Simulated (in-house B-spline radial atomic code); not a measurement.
Whole-atom quantities along the 36-electron series, configuration [Ar] 3d10 4s2 4p6. Computed with a radial B-spline atomic code at the basis-set limit: non-relativistic Hartree-Fock, average of the configuration, point nuclei.

This level leaves out relativity, spin-orbit splitting included, which matters for heavy ions.

```json
{"ion": "Hf36+", "Z": "72", "E/Z² (Eh)": "-2.6179", "Σ<r²> (bohr²)": "2.691", "n(0)/Z³ (bohr⁻³)": "0.71626", "Lamb diamagnetic shielding (ppm)": "7415.1", "repulsion over attraction": "0.09758"}
{"ion": "Ta37+", "Z": "73", "E/Z² (Eh)": "-2.6257", "Σ<r²> (bohr²)": "2.5924", "n(0)/Z³ (bohr⁻³)": "0.71666", "Lamb diamagnetic shielding (ppm)": "7530.55", "repulsion over attraction": "0.0964"}
{"ion": "W38+", "Z": "74", "E/Z² (Eh)": "-2.6333", "Σ<r²> (bohr²)": "2.4992", "n(0)/Z³ (bohr⁻³)": "0.71705", "Lamb diamagnetic shielding (ppm)": "7645.99", "repulsion over attraction": "0.095246"}
{"ion": "Re39+", "Z": "75", "E/Z² (Eh)": "-2.6407", "Σ<r²> (bohr²)": "2.4109", "n(0)/Z³ (bohr⁻³)": "0.71744", "Lamb diamagnetic shielding (ppm)": "7761.43", "repulsion over attraction": "0.094119"}
{"ion": "Os40+", "Z": "76", "E/Z² (Eh)": "-2.6479", "Σ<r²> (bohr²)": "2.3274", "n(0)/Z³ (bohr⁻³)": "0.71781", "Lamb diamagnetic shielding (ppm)": "7876.86", "repulsion over attraction": "0.093017"}
{"ion": "Ir41+", "Z": "77", "E/Z² (Eh)": "-2.655", "Σ<r²> (bohr²)": "2.2481", "n(0)/Z³ (bohr⁻³)": "0.71818", "Lamb diamagnetic shielding (ppm)": "7992.3", "repulsion over attraction": "0.091939"}
{"ion": "Pt42+", "Z": "78", "E/Z² (Eh)": "-2.6619", "Σ<r²> (bohr²)": "2.1729", "n(0)/Z³ (bohr⁻³)": "0.71854", "Lamb diamagnetic shielding (ppm)": "8107.73", "repulsion over attraction": "0.090884"}
{"ion": "Au43+", "Z": "79", "E/Z² (Eh)": "-2.6686", "Σ<r²> (bohr²)": "2.1014", "n(0)/Z³ (bohr⁻³)": "0.71889", "Lamb diamagnetic shielding (ppm)": "8223.16", "repulsion over attraction": "0.089853"}
{"ion": "Hg44+", "Z": "80", "E/Z² (Eh)": "-2.6752", "Σ<r²> (bohr²)": "2.0335", "n(0)/Z³ (bohr⁻³)": "0.71923", "Lamb diamagnetic shielding (ppm)": "8338.58", "repulsion over attraction": "0.088844"}
{"ion": "Tl45+", "Z": "81", "E/Z² (Eh)": "-2.6816", "Σ<r²> (bohr²)": "1.9688", "n(0)/Z³ (bohr⁻³)": "0.71957", "Lamb diamagnetic shielding (ppm)": "8454.01", "repulsion over attraction": "0.087857"}
{"ion": "Pb46+", "Z": "82", "E/Z² (Eh)": "-2.688", "Σ<r²> (bohr²)": "1.9072", "n(0)/Z³ (bohr⁻³)": "0.7199", "Lamb diamagnetic shielding (ppm)": "8569.43", "repulsion over attraction": "0.08689"}
{"ion": "Bi47+", "Z": "83", "E/Z² (Eh)": "-2.6941", "Σ<r²> (bohr²)": "1.8485", "n(0)/Z³ (bohr⁻³)": "0.72022", "Lamb diamagnetic shielding (ppm)": "8684.85", "repulsion over attraction": "0.085944"}
{"ion": "Po48+", "Z": "84", "E/Z² (Eh)": "-2.7002", "Σ<r²> (bohr²)": "1.7925", "n(0)/Z³ (bohr⁻³)": "0.72053", "Lamb diamagnetic shielding (ppm)": "8800.27", "repulsion over attraction": "0.085018"}
{"ion": "At49+", "Z": "85", "E/Z² (Eh)": "-2.7061", "Σ<r²> (bohr²)": "1.739", "n(0)/Z³ (bohr⁻³)": "0.72084", "Lamb diamagnetic shielding (ppm)": "8915.68", "repulsion over attraction": "0.084111"}
{"ion": "Rn50+", "Z": "86", "E/Z² (Eh)": "-2.7119", "Σ<r²> (bohr²)": "1.6879", "n(0)/Z³ (bohr⁻³)": "0.72114", "Lamb diamagnetic shielding (ppm)": "9031.1", "repulsion over attraction": "0.083222"}
{"ion": "Fr51+", "Z": "87", "E/Z² (Eh)": "-2.7175", "Σ<r²> (bohr²)": "1.639", "n(0)/Z³ (bohr⁻³)": "0.72144", "Lamb diamagnetic shielding (ppm)": "9146.51", "repulsion over attraction": "0.082352"}
```

Question: With what power of Z does the column «Σ<r²> (bohr²)» change over this range?

Answer: A fit of the logarithm of its size against log Z from Z = 72 to 87 has slope -2.62. Unscreened non-relativistic hydrogenic orbitals would give -2.

Cost: 16 timed runs behind this needed 0.04 to 0.13 s of wall time each (median 0.06 s), on one thread (processor not recorded).
